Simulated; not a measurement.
System: NO, charge -1, multiplicity 3. SMILES: [N][O-]
Geometry: optimised at B3LYP-D3(BJ)/def2-TZVP.

Parts of the frozen-core correlation energy in cc-pVDZ (hartree). Frozen orbitals: 2; correlated occupied orbitals by spin: 7 and 5; virtual: 19 and 21.

```json
[
 {"term": "reference (HF)", "value": "-129.22045"},
 {"term": "MP2 opposite-spin", "value": "-0.21635"},
 {"term": "MP2 same-spin", "value": "-0.08914"},
 {"term": "CCSD correlation", "value": "-0.31811"},
 {"term": "(T)", "value": "-0.00810"},
 {"term": "CCSDT minus CCSD(T)", "value": "-0.00050"},
 {"term": "CCSDT(Q) minus CCSD(T)", "value": "-0.00157"},
 {"term": "T1 diagnostic", "value": "0.024"},
 {"term": "largest doubles amplitude", "value": "0.069"},
 {"term": "<S^2> of the reference", "value": "2.026"}
]
```
